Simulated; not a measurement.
Question: Method: non-relativistic Kohn-Sham, LB94 model potential, spin-unpolarised, spherical densities, point nucleus; computed with a radial shooting solver on a logarithmic mesh with Libxc functionals. Response by self-consistent Sternheimer equations with the Hartree and adiabatic LDA kernel. For heavy and open-shell atoms this level of theory can miss by tens of per cent. Estimate the static dipole polarisabilities of Fr4+ ([Hg] 6p3) and Fr5+ ([Hg] 6p2) and the C6 coefficients of the three pairs.

Answer: alpha = 9.590 and 7.781 bohr^3; C6 = 61.62 (Fr4+-Fr4+), 51.09 (Fr4+-Fr5+), 42.43 (Fr5+-Fr5+) hartree bohr^6.

Run times: of two timed runs behind this, the shorter needed 0.97 s of wall time and the longer 1 s, on one thread (processor not recorded).
